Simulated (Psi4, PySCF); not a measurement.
Psi4 was given this input:
```
memory 2 GB

molecule {
1 1
  Cl   -2.73072671    0.82234927    0.34660235
  B    -1.27096731    0.05406610    0.02701600
  N    -1.29475643   -1.33089952   -0.53880789
  B    -0.05552587   -1.78948111   -0.73099154
  N     1.21020199   -1.39411078   -0.57434133
  B     1.27233114   -0.01011264   -0.00906130
  Cl    2.77744721    0.68335351    0.26846757
  N     0.01900471    0.61248138    0.25019471
  H    -2.19207396   -1.76248352   -0.71168277
  H     2.07935311   -1.87027065   -0.77227399
  H     0.04813061    1.55114757    0.63363382
}

set basis sto-3g
set freeze_core true
set mp2_type conv
set scf_type pk
set puream true
set d_convergence 1e-8

energy('ccsd(t)')
print_variables()
```

Task: Give the equivalent PySCF input.

Result: Several could match; the one computed here: 
```python
from pyscf import gto, scf, cc

mol = gto.M(
    atom='''
Cl   -2.730727    0.822349    0.346602
B    -1.270967    0.054066    0.027016
N    -1.294756   -1.330900   -0.538808
B    -0.055526   -1.789481   -0.730992
N     1.210202   -1.394111   -0.574341
B     1.272331   -0.010113   -0.009061
Cl    2.777447    0.683354    0.268468
N     0.019005    0.612481    0.250195
H    -2.192074   -1.762484   -0.711683
H     2.079353   -1.870271   -0.772274
H     0.048131    1.551148    0.633634
''',
    basis='sto-3g',
    charge=1,
    spin=0,
    verbose=3,
)

mf = scf.RHF(mol)
mf.kernel()

mycc = cc.CCSD(mf, frozen=16)
mycc.kernel()
et = mycc.ccsd_t()
print('E(CCSD(T)) = %.10f' % (mycc.e_tot + et))
```

Both were run: Psi4 gave -1145.735476 Eh and PySCF -1145.735476 Eh, 0.000 mEh apart.
